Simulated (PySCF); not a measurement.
Constitutional and geometric isomers with formula C3H8Si. Isolated molecules, 0 K electronic values unless said otherwise. One relaxed conformer stands for each flexible species; it need not be the lowest. Strings in code marks are SMILES.

All values below come from PySCF with PBE-D3(BJ)/def2-TZVP // PBE0-D3(BJ)/def2-TZVP. All candidates: neutral, multiplicity 1. Excitations are Tamm–Dancoff values on a coarser integration grid. The basis has no diffuse functions, so Rydberg states are missing or too high.

The HOMO is -4.87 eV. The brightest of the four lowest singlets (TDA) comes out as 5.39 eV and the S1 excitation (TDA) is 4.97 eV.

Q: Name which member has these values.
A) `C[C@@H]1C[SiH2]1`
B) `C=CC[SiH3]` (C–C–C–Si torsion 106°)
C) `C/C=[SiH]\C`
D) `CCC=[SiH2]` (C–C–C–Si torsion 119°)

A: C, `C/C=[SiH]\C`. The others give `CCC=[SiH2]` (C–C–C–Si torsion 119°): -5.27 eV, 5.20 eV, 5.20 eV; `C=CC[SiH3]` (C–C–C–Si torsion 106°): -6.11 eV, 6.70 eV, 6.11 eV; `C[C@@H]1C[SiH2]1`: -5.60 eV, 5.95 eV, 5.91 eV
